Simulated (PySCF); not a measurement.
# (Me)2Zr(OSiH2)2O: 2 charge schemes on one density

Compound: (Me)2Zr(OSiH2)2O, C2H10O3Si2Zr (singlet state).
Z-matrix (Å and degrees, PBE0-D3(BJ)/def2-SVP geometry), rows numbered from 1:
```
Zr
C   1  2.2249
C   1  2.2260  2  109.42
O   1  1.9491  2  111.72  3  -124.66
Si  4  1.6672  1  132.70  2  -115.89
O   5  1.6622  4  107.78  1    -2.13
Si  6  1.6616  5  139.51  4     0.63
O   7  1.6662  6  107.74  5     0.37
H   2  1.1062  1  111.08  3   -70.16
H   2  1.1070  1  110.10  3    48.32
H   2  1.1043  1  113.88  3   168.71
H   3  1.1065  1  110.59  2   -66.02
H   3  1.1040  1  114.12  2   173.02
H   3  1.1068  1  110.28  2    52.18
H   5  1.4870  4  109.63  1   116.34
H   5  1.4867  4  109.78  1  -120.71
H   7  1.4869  6  108.96  5  -118.56
H   7  1.4866  6  109.01  5   119.45
```

Density: PBE0/pcSseg-1 (def2-TZVP on Zr) (PySCF); schemes: Mulliken and ESP-fitted. Isolated species at its PBE0-D3(BJ)/def2-SVP geometry, gas phase. Atoms past krypton carry effective core potentials; spin–orbit coupling is left out.

Problem. Tabulate the Mulliken and ESP-fitted charges.

Solution. In e; atoms taken as equivalent share a row and are averaged (×n: the atom named and its like, n in all):

```
           atom                      environment  Mulliken  ESP-fitted
            Zr1  zirconium bonded to 2 C and 2 O    +1.381      +1.716
          C2/C3      carbon bonded to Zr and 3 H    -0.769      -0.981
          O4/O8       oxygen bonded to Si and Zr    -0.783      -0.735
        Si5/Si7    silicon bonded to 2 O and 2 H    +1.037      +0.849
             O6            oxygen bonded to 2 Si    -0.774      -0.613
        H9 (×6)                   hydrogen on C2    +0.157      +0.193
H15/H16/H17/H18                  hydrogen on Si5    -0.130      -0.131
```

Mean size of the charges over all atoms: ESP-fitted 0.508 e, Mulliken 0.489 e. Each set sums to the total charge, 0, to within 0.001 e. The ESP scheme is a least-squares fit of atom-centred charges to the potential on four shells outside the van der Waals surface, with the total charge fixed.

Lowest charge. The schemes don't all agree: Mulliken O4/O8 (-0.783); ESP-fitted C2/C3 (-0.981).

Highest charge. All schemes agree: Mulliken Zr1 (+1.381); ESP-fitted Zr1 (+1.716).

Problem. Sum the charges by element, for elements with more than one atom.

Solution. 
| element | atoms | Mulliken | ESP-fitted |
| --- | --- | --- | --- |
| C | 2 | -1.539 | -1.962 |
| O | 3 | -2.341 | -2.083 |
| Si | 2 | +2.075 | +1.698 |
| H | 10 | +0.424 | +0.631 |

Problem. How many electrons does the Mulliken scheme count on Si5?

Solution. Its own charge is +1.038 e, so Z − q = 12.962.

Cost: the PBE0/pcSseg-1 Zr:def2-TZVP NMR shielding run behind this (18 atoms in its input) took 3 min of wall time on one thread of Intel Xeon at 2.5 GHz, with a peak memory of 1.4 GiB. The host was shared with other jobs.
